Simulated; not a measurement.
C2H4I, charge +1, singlet, geometry from GFN2-xTB (a state made from the parent by changing its charge) (all electrons, no relativity); B3LYP5/3-21G.

The input:
Input:
```yaml
crystal:
  periodic: [false, false, false]
  atoms:
    - {symbol: C, position_ang: [-2.42900369, 0.24866620, 0.38758875]}
    - {symbol: C, position_ang: [-1.14988099, 0.83954199, 0.18224181]}
    - {symbol: I, position_ang: [0.58482485, -0.16816691, -0.09313251]}
    - {symbol: H, position_ang: [-2.87247593, 0.65057255, 1.31520697]}
    - {symbol: H, position_ang: [-3.13960746, 0.64769703, -0.35705114]}
    - {symbol: H, position_ang: [-2.44692986, -0.83977085, 0.39232395]}
    - {symbol: H, position_ang: [-1.06339554, 1.92509834, 0.16655971]}
basis:
  gaussian:
    orbitals: 3-21G.json
hamiltonian:
  xc: b3lyp5
total_charge: 1
```
The basis file holds 3-21G in the JSON format of the Basis Set Exchange.

Write the output that the program gives for this input, abridged.


```
Functional definition: B3LYP5
743 factors; integrals over basis functions are off by at most 1.1e-3 eV
mean field evaluation 1: about -189597.5506 eV, gradient 7.6e1 eV
mean field evaluation 2: about -189581.1945 eV, gradient 9.5e1 eV
mean field evaluation 4: about -189612.8397 eV, gradient 8.2e0 eV
mean field evaluation 8: about -189613.0119 eV, gradient 1.6e-1 eV
mean field evaluation 16: about -189613.0120 eV, gradient 1.7e-5 eV
mean field -189613.01202120 eV, -6968.1496674633 hartree, gradient 1.7e-5 eV, S^2 0.000000; 0 other end points of the search recorded, 0 dependent functions left out
reference -189613.01220991 eV, -6968.1496743985 hartree; 34, 34 occupied and 25, 25 virtual orbitals, 743 factors
Total energy: -189613.01220991 eV, -6968.1496743985 hartree
```
